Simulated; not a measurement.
Gas-phase electronic energies from the program, PBE0-D4/def2-TZVP geometries. CCSD(T)/CBS is the MP2 limit (def2-TZVPP, def2-QZVPP) plus CCSD(T) − MP2 in def2-TZVPP, frozen cores. This one scheme is used for every species. Scalar relativity is left out up to krypton. One conformer a species, not always the lowest.

`C[CH](Cl)[ZnH]` + `C[SiH2]O` → `C[SiH2][O][ZnH]` + `CCCl`  (ligand exchange at a Zn–C bond)

```tsv
level	ΔE (kJ/mol)
HF/def2-TZVPP	-126.5
HF/def2-QZVPP	-130.1
```

Problem. What does CCSD(T)/CBS give? (An estimate is asked.)

Solution. Computed: -105.9 kJ/mol. The listed levels differ from it by -20.6, -24.2 kJ/mol.

Largest T1 diagnostic among the species: 0.015.

From PBE to PBE0 (25 % exact exchange), in def2-TZVPP and without D4, ΔE moves by −5.4 kJ/mol. In def2-TZVPP, CCSD(T) changes the Hartree–Fock value by +19.6 kJ/mol (the triples alone add +3.5 kJ/mol) and MP2 changes it by +19.5 kJ/mol.

CCSD(T)/CBS has its own doubt, a few kJ/mol, so smaller differences from it don't rank the levels.

Wall times of runs on species here: PBE0-D4/def2-TZVP vibrational analysis (3 runs), 66 s to 2.3 min each. They ran on 2 threads of AMD EPYC 7R13 or Arm Neoverse V1 (where recorded), plus one NVIDIA H100 GPU for one of the runs. Some shared hosts and GPUs; development build.
